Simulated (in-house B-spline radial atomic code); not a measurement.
Ionisation energies with and without relativity, with size and susceptibility from the Dirac run. Dirac energy differences include first-order Breit, QED and recoil terms. NIST's values go from ground level to ground level; the uncertainty of those that are theory runs from under 0.1 % in few-electron ions to several per cent in heavy many-electron ones. Computed with an all-electron radial atomic-structure program (B-spline basis): non-relativistic Hartree-Fock and Dirac-Hartree-Fock, averages of the configuration (point nuclei without relativity, finite nuclei with it).

For ions that NIST doesn't list, the configuration is carried over from the isoelectronic series.

| ion | configuration | configuration after | ionisation non-relativistic (eV) | ionisation Dirac Breit and QED (eV) | tabulated value (eV) | tabulated kind | radius at density 0.001 (bohr) | diamagnetic susceptibility (10⁻⁶ cm³/mol) |
| --- | --- | --- | --- | --- | --- | --- | --- | --- |
| N | [He] 2s2 2p3 | [He] 2s2 2p2 | 12.210 | 12.203 | 14.53413 | measured | 3.403 | -9.9121 |
| Ne | [He] 2s2 2p6 | [He] 2s2 2p5 | ? | ? | ? | measured | ? | ? |
| Ag | [Kr] 4d10 5s1 | [Kr] 4d10 | 5.909 | 6.332 | 7.576234 | measured | 4.286 | -38.932 |
| Tb | [Xe] 4f9 6s2 | [Xe] 4f9 6s1 | 4.582 | 4.856 | 5.8638 | measured | 5.292 | -67.058 |
| W | [Xe] 4f14 5d4 6s2 | [Xe] 4f14 5d4 6s1 | 5.942 | 6.895 | 7.86403 | measured | 4.863 | -56.52 |
| Au | [Xe] 4f14 5d10 6s1 | [Xe] 4f14 5d10 | ? | ? | ? | measured | ? | ? |
| Bi | [Xe] 4f14 5d10 6s2 6p3 | [Xe] 4f14 5d10 6s2 6p2 | ? | ? | ? | measured | ? | ? |
| Bk | [Rn] 5f9 7s2 | [Rn] 5f9 7s1 | 4.315 | 5.127 | 6.19785 | measured | 5.225 | -77.085 |
| Fm | [Rn] 5f12 7s2 | [Rn] 5f12 7s1 | 4.413 | 5.328 | 6.5 | semi-empirical | 5.132 | -72.842 |
| Mc | [Rn] 5f14 6d10 7s2 7p3 | [Rn] 5f14 6d10 7s2 7p2 | 6.925 | 7.476 | - | - | 4.924 | -76.52 |

Question: Fill in the row of Ne.

Answer: ionisation non-relativistic (eV): 19.845; ionisation Dirac Breit and QED (eV): 19.822; tabulated value (eV): 21.56454; radius at density 0.001 (bohr): 2.886; diamagnetic susceptibility (10⁻⁶ cm³/mol): -7.4167.

Question: Fill in the row of Au.

Answer: ionisation non-relativistic (eV): 5.916; ionisation Dirac Breit and QED (eV): 7.655; tabulated value (eV): 9.225554; radius at density 0.001 (bohr): 4.285; diamagnetic susceptibility (10⁻⁶ cm³/mol): -47.484.

Question: Fill in the row of Bi.

Answer: ionisation non-relativistic (eV): 7.357; ionisation Dirac Breit and QED (eV): 7.351; tabulated value (eV): 7.285516; radius at density 0.001 (bohr): 4.804; diamagnetic susceptibility (10⁻⁶ cm³/mol): -60.365.

Cost: 40 timed runs behind this took 0.03 to 3.2 s of wall time each (median 0.55 s), on one thread (processor not recorded).
